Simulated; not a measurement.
Reaction (substitution at a C–Al bond): `[CH3][AlH][N]([SiH3])[SiH3]` + `CC[SeH]` → `CC[Se]C` + `[AlH2][N]([SiH3])[SiH3]`

Calculated with an electronic-structure code (gas phase, PBE0-D4/def2-TZVP geometries, no zero-point term in ΔE). CCSD(T)/CBS adds triple-zeta CCSD(T) − MP2 to the extrapolated MP2 energy (def2 sets, frozen cores). DFT in def2-TZVPP. For Se outer-core shells are correlated without core-valence functions, which leaves a few kJ/mol of doubt a bond. Scalar relativity is left out up to krypton. One conformer a species, not always the lowest.

| level | ΔE (kcal/mol) |
| --- | --- |
| PBE0-D4 | 11.8 |
| HF/def2-TZVPP | 10.4 |
| CCSD/def2-TZVPP | 11.1 |
| CCSD/CBS(def2) | 11.4 |

Question: What does CCSD(T)/CBS give? (An estimate is asked.)

Answer: Computed: +11.3 kcal/mol. The listed levels differ from it by 0.5, -0.9, -0.2, 0.1 kcal/mol.

Largest T1 diagnostic among the species: 0.012.

CCSD(T)/CBS has its own doubt, a few kJ/mol and more with outer-core shells, so smaller differences from it don't rank the levels.

Wall times of runs on species here: PBE0-D4/def2-TZVP vibrational analysis (3 runs), 86 s to 2.8 min each. They ran on 2 to 4 threads of Arm Neoverse V1 or Intel Xeon 6975P-C (where recorded). Some shared hosts; development build.
